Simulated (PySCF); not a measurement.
CCl3 (SMILES Cl[C-](Cl)Cl), charge -1, singlet, at a GFN2-xTB geometry. Base run: HF/pcseg-1 (PySCF).

Input for PySCF:
```python
from pyscf import gto, scf

mol = gto.Mole()
mol.atom = '''
    C    -0.01109338   -0.01005188    0.65819826
    Cl    0.00076126    1.66832402   -0.05198398
    Cl    1.44532711   -0.83228868   -0.06582593
    Cl   -1.44217306   -0.83248762   -0.11449536
'''
mol.basis = 'pcseg-1'
mol.charge = -1
mol.verbose = 3
mol.build()

mf = scf.RHF(mol)
mf.kernel()
```

Each row names what was changed in the base input (with any setting that the change needs).

| change | basis functions | E (Eh) | HOMO (eV) | HOMO-LUMO gap (eV) |
|---|---|---|---|---|
| base | 68 | -1416.21741 | -3.65 | 12.15 |
| basis = x2c-TZVPall; relativity = spin-free X2C | 142 | -1420.62550 | -3.38 | 12.48 |
| basis = x2c-TZVPall; relativity = spin-free X2C; nucleus = Gaussian (with mol.nucmod = 'G') | 142 | -1420.62412 | -3.38 | 12.48 |
| basis = ANO-RCC-VDZP; relativity = spin-free X2C; nucleus = Gaussian (with mol.nucmod = 'G') | 68 | -1420.63932 | -3.49 | 12.13 |
| basis = cc-pVTZ-DK; relativity = none | 132 | -1415.20607 | -3.43 | 12.26 |
| basis = x2c-TZVPall; relativity = none | 142 | -1415.62248 | -3.39 | 12.48 |
| basis = cc-pVTZ-DK; relativity = spin-free X2C; nucleus = Gaussian (with mol.nucmod = 'G') | 132 | -1420.64018 | -3.41 | 12.25 |
| basis = ANO-RCC-VDZP; relativity = none | 68 | -1415.21040 | -3.51 | 12.14 |
| basis = cc-pVTZ-DK; relativity = spin-free X2C | 132 | -1420.64166 | -3.41 | 12.25 |
| basis = ANO-RCC-VDZP; relativity = spin-free X2C | 68 | -1420.64079 | -3.49 | 12.13 |

Absolute energies of different levels of theory aren't comparable as measures of quality.

Basis sets contracted for a relativistic Hamiltonian are a mismatch without it, so the rows without relativity aren't non-relativistic limits. No row has spin-orbit coupling; sets with core potentials leave out the core electrons.
